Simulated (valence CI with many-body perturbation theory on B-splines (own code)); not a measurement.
# Rg98+: calculated level list

Computed by configuration interaction combined with many-body perturbation theory (CI+MBPT): three valence electrons over a frozen Dirac-Fock core [Ne], radial functions for each j: 11 s, 11 p, 10 d, 8 f, 5 g, 2 h, with the one-electron correlation potential Σ1 (screened to all orders), the two-electron term Σ2, the three-electron term Σ3, Breit, model QED; selected single and double excitations, second order for the rest, scaled by the run's own slope (own B-spline code, finite nucleus).

No measured spectrum was set against this ion. As an estimate, large intervals hold to a few tenths of a per cent, small ones and those within an open d or f shell to about a per cent. The start configuration was taken from a lighter ion of the sequence.

Levels 91 to 135 of 175, with energies above the lowest level, (3s^2 3p1/2) J=1/2. "Leading %" is the weight of the configuration and term that name the level; weights of strongly mixed levels are sums over their largest components and can fall short. In the jj column 3d3/2^4 stands for four electrons in 3d with j = 3/2. Lifetimes count E1, E2, E3, M1 and M2 decay at the calculated energies, and are blank where another channel may lead or the interval is too uncertain; long ones can be off by a factor of two.

```csv
No.,Configuration,Term,J,E (eV),Leading %,Leading jj,Second component,Lifetime
91,3s 3p 4s,4P°,1/2,9107,84,3s 3p1/2 4s (99 %),15 % 3s 3p 4s 2P°,1.99 fs
92,3s 3p 4s,4P°,3/2,9132,57,3s 3p1/2 4s (100 %),43 % 3s 3p 4s 2P°,1.85 fs
93,3s 3p 4s,2P°,1/2,9156,95,3s 3p1/2 4s (100 %),5 % 3s 3p 4s 4P°,2.07 fs
94,3s 3p 4p,4D,1/2,9237,71,3s 3p1/2 4p1/2 (100 %),20 % 3s 3p 4p 2P,3.02 fs
95,3s 3p 4p,4D,3/2,9262,38,3s 3p1/2 4p1/2 (100 %),36 % 3s 3p 4p 2D,1.90 fs
96,3s 3p 4p,4P,1/2,9295,43,3s 3p1/2 4p1/2 (100 %),31 % 3s 3p 4p 2S,2.74 fs
97,3p3,2P°,3/2,9313,50,3p3/2^3 (100 %),28 % 3p3 2D°,2.57 fs
98,3p2 4s,4P,1/2,9484,45,3p1/2^2 4s (99 %),32 % 3p2 4s 2S,2.18 fs
99,3p2 4p,2P°,1/2,9607,48,3p1/2^2 4p1/2 (99 %),37 % 3p2 4p 4D°,1.39 fs
100,3p2 3d,2D,3/2,9639,30,3p3/2^2 3d3/2 (100 %),27 % 3p2 3d 4P,2.78 fs
101,3p2 3d,2F,5/2,9651,29,3p3/2^2 3d3/2 (100 %),28 % 3p2 3d 4D,2.83 fs
102,3p2 3d,2F,7/2,9651,40,3p3/2^2 3d3/2 (100 %),30 % 3p2 3d 2G,2.88 fs
103,3p2 3d,4P,1/2,9653,53,3p3/2^2 3d3/2 (100 %),22 % 3p2 3d 2P,2.77 fs
104,3p2 3d,2D,3/2,9688,71,3p3/2^2 3d3/2 (100 %),14 % 3p2 3d 4D,2.86 fs
105,3p 3d2,4F°,3/2,9990,29,3p3/2 3d3/2^2 (100 %),28 % 3p 3d2 4D°,3.03 fs
106,3p 3d2,2G°,7/2,10001,35,3p3/2 3d3/2^2 (100 %),28 % 3p 3d2 2F°,3.16 fs
107,3p 3d2,4F°,5/2,10001,31,3p3/2 3d3/2^2 (100 %),19 % 3p 3d2 2D°,3.10 fs
108,3p 3d2,4D°,1/2,10003,69,3p3/2 3d3/2^2 (100 %),27 % 3p 3d2 2P°,3.02 fs
109,3p 3d2,2P°,3/2,10049,40,3p3/2 3d3/2^2 (100 %),18 % 3p 3d2 4P°,3.05 fs
110,3s2 4p,2P°,3/2,10133,99,3s^2 4p3/2 (99 %),,9.69 fs
111,3p2 3d,2F,7/2,10144,50,3p3/2^2 3d5/2 (100 %),40 % 3p2 3d 4D,3.91 fs
112,3p2 3d,4F,9/2,10144,66,3p3/2^2 3d5/2 (100 %),34 % 3p2 3d 2G,3.97 fs
113,3p2 3d,2P,1/2,10166,64,3p3/2^2 3d5/2 (100 %),22 % 3p2 3d 2S,3.81 fs
114,3p2 3d,2D,5/2,10197,73,3p3/2^2 3d5/2 (100 %),18 % 3p2 3d 4D,3.90 fs
115,3p2 3d,2P,3/2,10210,46,3p3/2^2 3d5/2 (100 %),24 % 3p2 3d 2D,3.79 fs
116,3p2 3d,2D,5/2,10216,51,3p3/2^2 3d5/2 (100 %),24 % 3p2 3d 4P,3.84 fs
117,3s2 4d,2D,3/2,10274,99,3s^2 4d3/2 (99 %),,1.97 fs
118,3d3,2D,3/2,10371,44,3d3/2^3 (100 %),36 % 3d3 4F,3.32 fs
119,3s 3p 4p,4P,3/2,10406,33,3s 3p1/2 4p3/2 (100 %),26 % 3s 3p 4p 4D,7.88 fs
120,3s 3p 4p,2D,5/2,10429,44,3s 3p1/2 4p3/2 (95 %),38 % 3s 3p 4p 4D,7.66 fs
121,3s 3p 4p,2D,3/2,10437,44,3s 3p1/2 4p3/2 (100 %),26 % 3s 3p 4p 2P,6.15 fs
122,3s 3p 4p,2P,1/2,10439,45,3s 3p1/2 4p3/2 (100 %),21 % 3s 3p 4p 2S,5.30 fs
123,3p 3d2,4G°,9/2,10486,61,3p3/2 3d3/2 3d5/2 (100 %),21 % 3p 3d2 2G°,4.53 fs
124,3p 3d2,4F°,7/2,10497,33,3p3/2 3d3/2 3d5/2 (100 %),24 % 3p 3d2 4D°,4.41 fs
125,3s2 4d,2D,5/2,10503,94,3s^2 4d5/2 (94 %),,1.55 fs
126,3p 3d2,2H°,11/2,10514,76,3p3/2 3d3/2 3d5/2 (100 %),24 % 3p 3d2 4G°,4.74 fs
127,3p 3d2,2F°,5/2,10518,33,3p3/2 3d3/2 3d5/2 (100 %),29 % 3p 3d2 4P°,4.37 fs
128,3p 3d2,4D°,3/2,10519,45,3p3/2 3d3/2 3d5/2 (100 %),38 % 3p 3d2 2D°,4.32 fs
129,3p 3d2,4D°,5/2,10520,50,3p3/2 3d3/2 3d5/2 (100 %),22 % 3p 3d2 4P°,4.38 fs
130,3p 3d2,2S°,1/2,10520,40,3p3/2 3d3/2 3d5/2 (100 %),25 % 3p 3d2 4P°,4.28 fs
131,3p 3d2,2G°,7/2,10527,42,3p3/2 3d3/2 3d5/2 (100 %),20 % 3p 3d2 4D°,4.50 fs
132,3s 3p 4d,4F°,3/2,10545,53,3s 3p1/2 4d3/2 (100 %),16 % 3s 3p 4d 2D°,3.39 fs
133,3p 3d2,2G°,7/2,10547,38,3p3/2 3d3/2 3d5/2 (100 %),24 % 3p 3d2 4F°,4.42 fs
134,3p 3d2,2D°,5/2,10548,46,3p3/2 3d3/2 3d5/2 (100 %),20 % 3p 3d2 4D°,4.35 fs
135,3p 3d2,2G°,9/2,10554,70,3p3/2 3d3/2 3d5/2 (100 %),18 % 3p 3d2 2H°,4.54 fs
```

Where two levels of one J and parity lie close, their mixing, g and order are uncertain.

Run time: the calculation behind this needed 76 s (wall time) on one thread of Arm Neoverse V1. The host was shared with other jobs, which can slow a run.
